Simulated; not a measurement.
One change: `C#CN(C)[SiH3]` becomes `C#CN(C)[SiH2]F`.

PBE0-D4/def2-TZVP geometries, multiplicity 1. Each molecule was computed in one conformer, which needn't be the lowest.

```tsv
property	`C#CN(C)[SiH3]`
size of the dipole moment (PBE/def2-TZVPP) / D	1.47
LUMO energy (ωB97M-V/def2-TZVPP) / eV	1.87
LUMO energy (PBE0/def2-TZVPP) / eV	0.21
size of the dipole moment (ωB97M-V/def2-TZVPP) / D	1.41
HOMO energy (ωB97M-V/def2-TZVPP) / eV	-8.49
HOMO–LUMO gap (PBE/def2-TZVPP) / eV	4.49
```

Problem. What does the change do to each property? (Best estimate.)

Solution. The program gave:
| property | `C#CN(C)[SiH2]F` | shift |
| --- | --- | --- |
| size of the dipole moment (PBE/def2-TZVPP) / D | 1.73 | 0.26 |
| LUMO energy (ωB97M-V/def2-TZVPP) / eV | 2.12 | 0.25 |
| LUMO energy (PBE0/def2-TZVPP) / eV | 0.45 | 0.24 |
| size of the dipole moment (ωB97M-V/def2-TZVPP) / D | 1.74 | 0.33 |
| HOMO energy (ωB97M-V/def2-TZVPP) / eV | -8.83 | -0.34 |
| HOMO–LUMO gap (PBE/def2-TZVPP) / eV | 5.02 | 0.53 |

With PBE0 the HOMO falls by 0.33 eV and the LUMO rises by 0.24 eV, so the gap widens by about 0.57 eV. PBE moves the HOMO by -0.32 eV and ωB97M-V by -0.34 eV. Dipoles are sizes alone; their direction can turn.

Positive LUMOs are unbound, so they and the gaps depend on the basis.

Wall-clock times of runs on species here (12 atoms): PBE0-D4/def2-TZVPP single point (2 runs), 3.5 to 3.6 s each; B97M-V/def2-TZVPP single point, 9.5 s; PBE0-D4/def2-TZVP relaxation (2 runs), 32 to 39 s each; PBE0-D4/def2-TZVP vibrational analysis, 2.2 min. They ran on 4 threads of AMD EPYC 7R13 or Arm Neoverse V1. The hosts were shared with other jobs. The program was a development build.
